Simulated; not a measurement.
These are B3LYP/cc-pVTZ // PBE0-D3(BJ)/def2-TZVP values and carry that method's errors.

Input:
```yaml
crystal:
  periodic: [false, false, false]
  atoms:
    - { symbol: C, position_ang: [1.274184, -0.220637, -0.116478] }
    - { symbol: Si, position_ang: [-0.514967, 0.020013, -0.014696] }
    - { symbol: H, position_ang: [2.31675, -0.051474, 0.100916] }
    - { symbol: H, position_ang: [-0.88197, 1.410933, -0.401235] }
    - { symbol: H, position_ang: [-1.002169, -0.231651, 1.370206] }
    - { symbol: H, position_ang: [-1.191828, -0.927183, -0.93871] }
basis:
  gaussian: { orbitals: cc-pVTZ }
hamiltonian:
  xc: b3lyp
magnetization:
  spin_polarized: true
  initial_magnetization: 2
```

Output:

```
WARN dft: RAYON_NUM_THREADS=2 ignored (pool sized by the plan → 2); use --threads N
Functional definition: B3LYP
688 factors; their error is unknown
mean field evaluation 1: about -8975.3281 eV, gradient 1.9e1 eV
mean field evaluation 2: about -8975.0878 eV, gradient 2.0e1 eV
mean field evaluation 4: about -8977.3563 eV, gradient 5.5e-1 eV
mean field evaluation 8: about -8977.3772 eV, gradient 1.2e-1 eV
mean field evaluation 16: about -8977.3772 eV, gradient 2.0e-5 eV
mean field -8977.37724715 eV, -329.9125287478 hartree, gradient 2.0e-5 eV, S^2 2.008496; 0 other end points of the search recorded, 0 dependent functions left out
reference -8977.37746829 eV, -329.9125368745 hartree; 13, 11 occupied and 107, 109 virtual orbitals, 688 factors
Total energy: -8977.37746829 eV, -329.9125368745 hartree
```
